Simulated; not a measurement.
Question: Successive ionisation energies (eV) of one element, from differences of total energies of ions in their ground configurations, starting at charge 0: 5.439, 10.123, 32.099, 42.453, 53.273. All-electron calculation, Dirac Kohn-Sham, PBE, spin-unpolarised, spherical densities, finite nucleus; open shells fill j = l - 1/2 first; Fermi nuclear charge, rms radius 5.7211 fm. Program: a radial shooting solver on a logarithmic mesh with Libxc functionals. Which element is it?

Answer: Radium (Z = 88). The first species listed is Ra in [Rn] 7s2, the last Ra4+ in [Hg] 6p4.

Timing: 6 timed runs behind this needed 0.18 to 3.7 s of wall time each (median 0.19 s), on one thread (processor not recorded).
